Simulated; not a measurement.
The numbers below are computed, except where a source is named.
Bh3+, configuration [Rn] 5f14 6d4. Code: a radial shooting solver on a logarithmic mesh with Libxc functionals. Model: scalar-relativistic Kohn-Sham, LDA (Slater exchange, VWN5 correlation), spin-polarised, spherical densities, point nucleus; open shells are filled with parallel spins first (spin-orbit coupling, left out, can overturn this in heavy ions).

Radial electron density D(r) = 4 pi r^2 rho(r):

r (bohr)   D(r) (e/bohr)   spin D(r)
0.0004697          23.30  -0.0000995
0.0005468          27.69   -0.000118
0.0006365          32.81   -0.000138
0.000741           38.74   -0.000162
0.0008558          45.18   -0.000188
0.0009963          52.92   -0.000218
0.00116            61.67   -0.000251
0.00135            71.42   -0.000287
0.001572           82.13   -0.000325
0.00183            93.69   -0.000364
0.002113           105.2   -0.000401
0.00246            117.6   -0.000439
0.002864           129.9   -0.000474
0.003334           141.4   -0.000505
0.003882           151.4   -0.000532
0.004519           159.1   -0.000557
0.005219           163.6   -0.000583
0.006075           164.9   -0.000622
0.007073           162.6   -0.000686
0.008234           157.1   -0.000793
0.009585           149.9   -0.000954
0.01116            143.1    -0.00116
0.01299            139.5    -0.00133
0.015              141.7    -0.00130
0.01747            151.5   -0.000701
0.02033            168.8     0.00117
0.02367            190.3     0.00538
0.02756            209.9      0.0134
0.03208            220.4      0.0270
0.03705            217.8      0.0461
0.04313            203.0      0.0726
0.05021            184.5       0.102
0.05845            174.7       0.128
0.06805            181.7       0.138
0.07922            201.5       0.120
0.09149            217.0      0.0766
0.1065             213.2      0.0165
0.124              186.8     -0.0217
0.1444             156.6     0.00157
0.168              145.6      0.0927
0.1956             156.8       0.196
0.2259             167.4       0.220
0.263              155.2       0.131
0.3062             119.2      0.0120
0.3565             82.80      0.0310
0.415              65.69       0.245
0.4831             65.01       0.474
0.5624             65.17       0.452
0.6495             58.04       0.170
0.7562             45.54     -0.0990
0.8803             33.77      0.0593
1.025              25.04       0.767
1.193              18.45        1.75
1.389              12.97        2.54
1.604              8.649        2.81
1.867              5.199        2.54
2.174              2.882        1.90
2.531              1.460        1.17
2.946             0.6556       0.591
3.43              0.2482       0.238
3.961            0.08039      0.0790
4.611            0.01865      0.0185
5.368           0.003113     0.00311
6.249          0.0003539    0.000354

D(r) has 5 maxima, at r = 0.00593, 0.0334, 0.0968, 0.230, 0.528 bohr, and minima at 0.0133, 0.0594, 0.165, 0.446 bohr, inside which lie 1.79, 10.58, 30.22, 62.95 electrons.

Timing: the calculation behind this took 0.5 s (wall time) on one thread (processor not recorded).
